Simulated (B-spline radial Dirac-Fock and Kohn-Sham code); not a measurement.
**Core-hole lifetimes of Th³⁺**

System: thorium as Th³⁺ in the configuration [Rn] 5f1.

The computed values come from a radial atomic solver: a relativistic independent-particle model: LDA orbitals of the hole state, radiative multipoles to third order, Auger rates from the Coulomb interaction with a continuum orbital, Dirac-Fock energies.

Partial widths are in eV. Coster-Kronig decay leaves a hole in the same principal shell; its rates are the weakest part of the model, often 1.5 to 2.5 times too large and more for N holes. Holes without an open Auger channel, or with an unreliable SCF state, are not listed.

```tsv
hole	radiative	Auger	Coster-Kronig	total	fluorescence yield	lifetime (fs)
K	83.2	1.98	0	85.1	0.977	0.00773
L1	2.20	2.21	11.2	15.6	0.141	0.0422
L2	3.79	3.09	0.840	7.72	0.491	0.0852
L3	3.22	4.47	0	7.70	0.419	0.0855
M1	0.101	1.58	17.7	19.4	0.00519	0.0339
M2	0.110	1.69	12.6	14.4	0.00762	0.0456
M3	0.122	2.31	7.99	10.4	0.0117	0.0632
M4	0.154	3.13	0.225	3.51	0.0440	0.188
M5	0.143	3.34	0	3.48	0.0412	0.189
N1	0.00548	0.390	13.8	14.2	0.000386	0.0463
N2	0.00699	0.424	12.8	13.2	0.000530	0.0499
N3	0.00492	0.477	8.97	9.46	0.000521	0.0696
N4	0.00354	0.584	5.38	5.96	0.000594	0.110
N5	0.00277	0.668	4.99	5.66	0.000490	0.116
N6	9.33e-05	0.146	0	0.146	0.000640	4.52
N7	8.51e-05	0.156	0	0.156	0.000546	4.22
```
